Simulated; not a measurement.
Calculated with an electronic-structure code (gas phase, PBE0-D4/def2-TZVP geometries, no zero-point term in ΔE). CBS: MP2 limit from def2 TZ/QZ plus the TZ coupled-cluster correction, frozen cores. def2 core potentials past Kr. For Te outer-core shells are correlated without core-valence functions, which leaves a few kJ/mol of doubt a bond. Each species was taken in one conformer, which may not be the lowest.

Reaction (substitution at a C–Te bond): `N=C([SiH3])[TeH]` + silanol → `N=C([SiH3])O[SiH3]` + H₂Te

`N=C([SiH3])[TeH]`:

Z-matrix (Å, degrees):
```
Si
C 1 1.892
H 1 1.484 2 109.6
H 1 1.488 2 107.2 3 -120.0
H 1 1.484 2 109.6 3 120.1
Te 2 2.131 1 117.0 3 -60.0
N 2 1.264 1 126.8 3 120.0
H 6 1.660 2 92.6 1 0.0
H 7 1.022 2 111.8 1 -0.0
```

`O[SiH3]`:

```xyz
6

O     0.982    0.228    0.792
Si   -0.229    0.069   -0.315
H     1.020   -0.407    1.507
H    -0.162   -1.241   -1.018
H    -0.039    1.171   -1.285
H    -1.571    0.179    0.320
```

`N=C([SiH3])O[SiH3]`:

Z-matrix (Å, degrees):
```
Si
C 1 1.901
H 1 1.483 2 109.4
H 1 1.483 2 109.4 3 -120.4
H 1 1.485 2 107.4 3 119.8
O 2 1.346 1 113.3 3 60.2
N 2 1.266 1 128.3 3 -119.8
Si 6 1.693 2 117.6 1 179.9
H 7 1.015 2 112.7 1 0.0
H 8 1.482 6 101.9 2 -180.0
H 8 1.480 6 111.5 2 62.8
H 8 1.480 6 111.4 2 -62.7
```

H₂Te:

Z-matrix (Å, degrees):
```
Te
H 1 1.656
H 1 1.656 2 90.4
```

```tsv
species	CCSD(T)/CBS(def2) energy (Eh)
`N=C([SiH3])[TeH]`	-652.52299
`O[SiH3]`	-366.69042
`N=C([SiH3])O[SiH3]`	-750.30473
H₂Te	-268.91024
```

Problem. Work out ΔE.

Solution. ΔE = (-750.30473) + (-268.91024) − (-652.52299) − (-366.69042) = -0.00156 Eh = -0.04 eV.

Largest T1 diagnostic among the species: 0.014.

In def2-TZVPP, CCSD(T) changes the Hartree–Fock value by +0.19 eV (the triples alone add +0.03 eV) and MP2 changes it by +0.28 eV. From PBE to PBE0 (25 % exact exchange), in def2-TZVPP and without D4, ΔE moves by −0.05 eV.

Wall times of runs on species here (3 to 12 atoms): PBE0-D4/def2-TZVPP single point (4 runs), 0.25 to 3.7 s each on 2 to 4 threads; PBE0-D4/def2-TZVP vibrational analysis (2 runs), 1.5 to 22 s each on 2 threads; PBE0-D4/def2-TZVP relaxation (4 runs), 1.4 to 38 s each on 2 to 4 threads; CCSD(T)/def2-TZVPP single point (4 runs), 0.75 s to 3.4 min each on 2 to 4 threads. The processor was Arm Neoverse V1 (where recorded). Some hosts were shared, and the program was a development build.
